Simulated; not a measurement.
Reactions of B2BrH3, SMILES `BBBr`.

Isolated molecules relaxed with PBE0-D4/def2-TZVP; ΔE leaves out vibrations. CCSD(T)/CBS is the MP2 limit (def2-TZVPP, def2-QZVPP) plus CCSD(T) − MP2 in def2-TZVPP, frozen cores. This one scheme is used for every species, atoms too. DFT in def2-TZVPP. Open shells (•) are unrestricted, without spin–orbit coupling. Spin–orbit coupling would lower the free atoms: a little for B; clearly for Br. For Br outer-core shells are correlated without core-valence functions, so the limit isn't a true one: a few kJ/mol of doubt a bond, and 10 to 20 or more in all where bonds break to atoms. Scalar relativity is left out up to krypton. One conformer a species, not always the lowest. Close contacts that the SMILES don't draw, and that count in the energies: Cl···Al 2.50 Å in `[SiH3][CH2][AlH][SiH2]Cl`; Zn···N 2.48 Å in `NC[CH2][ZnH]`.

| reaction | r2SCAN-D4 (kcal/mol) | ωB97X-V (kcal/mol) | PBE-D4 (kcal/mol) | ωB97M-V (kcal/mol) | CCSD(T)/CBS(def2) (kcal/mol) |
| --- | --- | --- | --- | --- | --- |
| `BBBr` → 2 B• + Br• + 3 H• | 460.8 | 454.6 | 461.0 | 454.6 | 450.8 |
| `BBBr` + `[SiH3][CH2][AlH][SiH2]Cl` → `[BH2][AlH][CH2][SiH3]` + `Cl[SiH2]BBr` | 13.0 | 10.5 | 13.7 | 12.2 | 10.0 |
| `BBBr` + HCl → `ClBBr` + BH₃ | -20.4 | -20.9 | -19.2 | -21.6 | -21.1 |
| `BBBr` + `[OH][AlH2]` → `BB[O][AlH2]` + HBr | -7.6 | -8.8 | -7.0 | -8.8 | -7.4 |
| `BBBr` + `N[SiH2][SiH2][SiH3]` → `B[SiH2][SiH2][SiH3]` + `NBBr` | -23.6 | -22.5 | -24.8 | -23.0 | -22.6 |
| `BBBr` + `NC(F)S` → `BNC(F)S` + `BBr` | -32.6 | -33.5 | -32.2 | -34.8 | -34.6 |
| `BBBr` + `NC[CH2][ZnH]` → `BC[CH2][ZnH]` + `NBBr` | -47.6 | -46.8 | -46.8 | -48.8 | -47.5 |
| `BBBr` + `COC=O` → `COBBr` + `BC=O` | -20.7 | -20.1 | -21.0 | -22.2 | -22.5 |
| `BBBr` + H₂O → `BBO` + HBr | -8.4 | -9.9 | -8.1 | -9.9 | -7.5 |
| `BBBr` + H–F → `FBBr` + BH₃ | -33.8 | -34.7 | -30.9 | -35.3 | -32.9 |

Largest T1 diagnostic: 0.021, for `BC=O`.

Wall-clock times of runs on species here (2 to 13 atoms): PBE-D4/def2-TZVPP single point (25 runs), 0.2 to 4.6 s each; r2SCAN-D4/def2-TZVPP single point (25 runs), 0.45 to 9.5 s each; B97M-V/def2-TZVPP single point (21 runs), 0.45 to 15 s each; wB97M-V/def2-TZVPP single point (25 runs), 0.55 to 24 s each; PBE0-D4/def2-TZVP relaxation (25 runs), 0.65 to 87 s each; PBE0-D4/def2-TZVP vibrational analysis (21 runs), 0.8 s to 3.5 min each. They ran on 2 to 4 threads of various AMD EPYC, Arm Neoverse and Intel Xeon processors (where recorded). Some hosts were shared, so the times are rough. The program was a development build.
